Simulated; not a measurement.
Consider the redistribution: `C=N[SiH](N)[SiH3]` + `C[NH][SnH2][OH]` → `C=N[SiH](N)O` + `C[NH][SnH2][SiH3]`.

Computed with an electronic-structure code on PBE0-D4/def2-TZVP structures; ΔE is electronic, products minus reactants. CBS: MP2 limit from def2 TZ/QZ plus the TZ coupled-cluster correction, frozen cores. DFT in def2-TZVPP. B3LYP here is the variant with VWN-RPA as its local correlation; programs differ in this. Elements past krypton have def2 core potentials. For Sn outer-core shells are correlated without core-valence functions, which leaves a few kJ/mol of doubt a bond. One conformer a species, not always the lowest.

Problem. Is it downhill or uphill in electronic energy at CCSD(T)/CBS, and by how much? (An estimate is asked.)

Solution. Computed: Downhill: ΔE = -1.20 eV.

Problem. What do these levels give: r2SCAN-D4, B3LYP-D4, B2PLYP, r2SCAN, HF/def2-QZVPP, MP2/CBS(def2)? (An estimate is asked.)

Solution. The program gave: r2SCAN-D4 -1.21, B3LYP-D4 -1.19, B2PLYP -1.20, r2SCAN -1.21, HF/def2-QZVPP -1.31, MP2/CBS(def2) -1.23 eV.

Largest T1 diagnostic among the species: 0.013.

From PBE to PBE0 (25 % exact exchange), in def2-TZVPP and without D4, ΔE moves by −0.10 eV. In def2-TZVPP, CCSD(T) changes the Hartree–Fock value by +0.10 eV (the triples alone add +0.03 eV) and MP2 changes it by +0.07 eV.

Wall times of runs on species here (11 to 13 atoms): PBE0-D4/def2-TZVPP single point (4 runs), 2.6 to 4.2 s each; B3LYP-D4/def2-TZVPP single point (4 runs), 3.9 to 6.5 s each; MP2/def2-QZVPP single point (4 runs), 19 to 34 s each; CCSD(T)/def2-TZVPP single point (4 runs), 91 s to 5.3 min each. They ran on 4 threads of Arm Neoverse V1 or Intel Xeon Platinum 8259CL. The hosts were shared, and the program was a development build.
